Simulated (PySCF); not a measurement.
Dipole moment of molecules with a metal or metalloid centre, at PBE and at CAM-B3LYP.

Values in D, from PySCF. Where two bases are given, the first is that of PBE. CAM-B3LYP is a level with its own limits.

| system | basis | PBE | CAM-B3LYP | PBE − CAM-B3LYP |
|---|---|---|---|---|
| In(Me)2(nPr) singlet | def2-SVP | 0.05 | 0.02 | 0.03 |
| Be(OMe)(SH) singlet | def2-TZVP | 2.18 | 2.27 | -0.09 |
| Cl[SiH](Cl)CC[SiH](Cl)Cl singlet | def2-TZVP | 1.62 | 1.83 | -0.21 |
| Si(H)3(SH) singlet | def2-TZVP | 0.98 | 1.08 | -0.10 |
| Al(Et)3 singlet | def2-SVP | 0.09 | 0.10 | 0.00 |
| Sn(F)(NH2) singlet | def2-TZVP | 2.83 | 3.03 | -0.19 |
| Ge(F)(Et)2(Vi) singlet | def2-SVP | 2.45 | 2.67 | -0.22 |
| Cd(GeH3)2 singlet | def2-TZVP | 0.00 | 0.00 | 0.00 |
| Ge(H)(F)(OH)2 singlet | def2-TZVP | 1.08 | 1.12 | -0.04 |
| Sn(GeH3)3(H) singlet | def2-TZVP | 0.01 | 0.01 | 0.00 |
| [CH3][Al]([CH3])[CH2][CH2][Ge]([Cl])([Cl])[Cl] singlet | def2-SVP | 4.41 | 4.29 | 0.12 |
| Bi(H)2(OMe) singlet | def2-TZVP | 1.52 | 1.84 | -0.32 |
| Si(F)2(Cl)(Vi) singlet | def2-TZVP | 2.44 | 2.59 | -0.15 |
| C[Si](O)(O)N[Si](O)(O)O singlet | def2-SVP | 0.74 | 0.82 | -0.09 |
| C[SiH](C)NB(O)O singlet | def2-SVP | 3.45 | 3.63 | -0.17 |
| O[Si](O)(O)[Si](F)(F)F singlet | def2-TZVP | 2.26 | 2.22 | 0.04 |
| Al(OH)(OEt)2 singlet | def2-SVP | 0.17 | 0.14 | 0.03 |
| Cl[Si](Cl)(Cl)C[CH2][Ge]([Cl])([Cl])[Cl] singlet | def2-TZVP | 0.91 | 0.89 | 0.02 |
| Sn(F)2(SH)2 singlet | def2-TZVP | 1.79 | 1.97 | -0.18 |
| C[Si](C)(C)SB(O)O singlet | def2-SVP | 0.99 | 0.95 | 0.04 |
| Sn(Vi)2(OMe)2 singlet | def2-SVP | 2.60 | 2.88 | -0.28 |
| Ga2(mu-NH2)2(Cl)4 singlet | def2-TZVP | 0.01 | 0.01 | 0.00 |
| Si(GeH3)2(OMe)2 singlet | def2-SVP | 1.37 | 1.41 | -0.04 |
| Ga(OH)2(tBu) singlet | def2-SVP | 1.54 | 1.70 | -0.15 |

The mean difference from CAM-B3LYP is -0.08 D (median -0.06) and the mean absolute one 0.10 D (median 0.09); PBE lies above in 6 and below in 18 of 24 cases. It is closest for Cd(GeH3)2 singlet (0.00), Ga2(mu-NH2)2(Cl)4 singlet (0.00), Al(Et)3 singlet (0.00) and furthest off for Bi(H)2(OMe) singlet (-0.32), Sn(Vi)2(OMe)2 singlet (-0.28), Ge(F)(Et)2(Vi) singlet (-0.22).
